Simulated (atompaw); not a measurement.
# Scattering properties, PAW (atompaw) potential for tungsten (W)

```
Element                 : W (Z = 74)
Generator               : atompaw 4.2.0.5
Type                    : PAW
Functional              : LDA (PW92)
Relativity              : scalar-relativistic
Frozen core             : [Kr] 4d10 4f14
Valence charge          : 14
Reference configuration : 5s2 5p6 5d4 6s0 6p0 (charge +2)
Partial waves           : 5s (bound): rc 1.50 bohr; 6s (bound, empty): rc 1.60 bohr; 5p (bound): rc 1.60 bohr; 6p (bound, empty): rc 2.85 bohr; 5d (bound): rc 2.85 bohr; 5d channel at 2.15 Ry: rc 2.85 bohr
Local potential         : troulliermartins scheme with l = 3 at -0.5 Ry, radius 2.65 bohr
Core correction         : smooth core density matched at 2.75 bohr
Augmentation charge     : besselshape compensation charge, radius 2.20 bohr; PAW radius 2.85 bohr; waves and projectors: custom rrkj gramschmidtortho
```

The phase is arctan(r·u′/u) with u = r·R(r), unwrapped; energies in Ry, scanned from -9 to 5 Ry. A pole is an energy at which the radial function vanishes at the test radius. The pseudo phase is shifted by a multiple of π to meet the all-electron one at the reference energy, and phase errors are pseudo minus all-electron; the curves can meet again beyond the range given. Levels narrower than the energy grid can be missing from the lists of poles.

Q: For each channel, where are the poles, and over which energies does the pseudopotential scatter like the atom?

A:

| channel | radius (bohr) | reference energy (Ry) | poles, all-electron | poles, pseudo | unbroken range about the reference energy with phases within 0.05 rad | phase error 1 Ry above the reference energy (rad) |
| --- | --- | --- | --- | --- | --- | --- |
| s | 2.87 | -1.44 | -7.02, 0.16 | -7.02, 0.17 | below 2.7 | +0.001 |
| p | 2.87 | -0.97 | -4.34, 1.59 | -4.34, 1.08 | below 0.9 | -0.029 |
| d | 2.87 | -1.48 | -1.12, 4.09 | -1.12, 4.04 | the whole range | -0.004 |

Phases in the s channel:

```
E (Ry)  all-electron  pseudo
 -9.00         1.438   1.438
 -8.52         1.433   1.433
 -8.04         1.427   1.427
 -7.56         1.419   1.419
 -7.08         1.379   1.379
 -6.60        -1.729  -1.729
 -6.12        -1.741  -1.741
 -5.64        -1.753  -1.753
 -5.16        -1.767  -1.767
 -4.68        -1.785  -1.785
 -4.20        -1.808  -1.808
 -3.72        -1.841  -1.841
 -3.24        -1.891  -1.891
 -2.76        -1.978  -1.977
 -2.28        -2.169  -2.168
 -1.80        -2.809  -2.808
 -1.32        -4.054  -4.054
 -0.84        -4.477  -4.476
 -0.36        -4.627  -4.626
  0.12        -4.707  -4.706
  0.60        -4.764  -4.761
  1.08        -4.814  -4.809
  1.56        -4.866  -4.858
  2.04        -4.934  -4.919
  2.52        -5.041  -5.009
  3.00        -5.269  -5.179
  3.48        -5.972  -5.630
  3.96        -7.081  -6.732
  4.44        -7.478  -7.355
  4.92        -7.626  -7.566
```

Time and hardware: the atompaw run behind this took 34 s (wall time) on one thread (processor not recorded).
